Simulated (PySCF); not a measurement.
Theory: delta-SCF UKS SCAN, pcX-2 on the ionised atom, pcseg-1 elsewhere, spin-free X2C (PySCF). Geometries: PBE0-D3(BJ)/def2-SVP; isolated species, one conformer each. Values against the vacuum level.

Problem. Order these sites by rising C 1s binding energy.
A. C4 in `[CH:1]#[C:2][GeH2:3][CH2:4][F:5]`
B. C3 in `[N:1]#[C:2][CH-:3][F:4]`
C. C1 in `[CH3:1][CH2:2][Zn:3][CH2:4][CH3:5]`
D. C1 in `[CH3:1][CH2:2][O:3][GeH2:4][GeH3:5]`
E. C2 in `[CH2:1]=[CH:2][CH2:3][P@@+:4]([CH3:5])([AlH3-:6])[PH2:7]`
F. Carbon in `C[Si](C)(C)O[Si](C)(C)C`

Solution. B (285.80 eV), F (289.77 eV), C (290.34 eV), D (290.63 eV), E (290.94 eV), A (292.74 eV).

The highest is bonded to F, 2 H and Ge, the lowest to F, C and H in a species of charge -1; the range is 6.94 eV.

The basis sets have no added diffuse functions, a weakness for anions.

Time and hardware: 6 timed runs behind this (inputs of 5 to 27 atoms) took 10 s to 5.5 min of wall time each (median 40 s), on one thread of Arm Neoverse N1 or Arm Neoverse V1 (where recorded). Some hosts were shared, so the times are rough.
